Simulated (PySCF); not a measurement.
**How methods differ on the ionisation energy of Db⁸⁹⁺**

Db⁸⁹⁺ [Ne] 3s2 3p4 [3p1/2^2 3p3/2^2, M_J = 2] → Db⁹⁰⁺ [Ne] 3s2 3p3 [3p1/2^2 3p3/2^1, M_J = 3/2], as a difference of total energies. Calculation: PySCF 2.14, in an even-tempered Gaussian basis (17 s from 41 bohr⁻², ratio 2.4; 15 p from 53 bohr⁻², ratio 2.4; 4 d from 180 bohr⁻², ratio 2.6; 4 f from 270 bohr⁻², ratio 2.6); the two-component X2C-1e Hamiltonian. Correlated levels: 1s2 frozen; the 50 highest virtual spinors dropped. "Screened" scales the spin-orbit matrix elements by Boettger's factors to mimic the two-electron term; Breit and QED terms are absent.

```
                    method  ionisation energy (eV)
           GHF (spin-free)                 14194.6
          GMP2 (spin-free)                 14196.3
 GHF (screened spin-orbit)                 13703.1
GMP2 (screened spin-orbit)                 13704.0
```

Breit and QED terms and the two-electron picture change are absent.

The spin-free rows relax to the high-spin LS determinant and lack the spin-orbit shift.

The labels give the starting determinants; with spin-orbit coupling the two ends relaxed to ⟨J²⟩ = 6.00, ⟨L²⟩ = 3.51, ⟨S²⟩ = 1.54 and ⟨J²⟩ = 3.75, ⟨L²⟩ = 2.78, ⟨S²⟩ = 1.57.

For comparison: 13700 ± 300 eV (theoretical estimate listed by NIST; NIST Atomic Spectra Database, ionization energies).
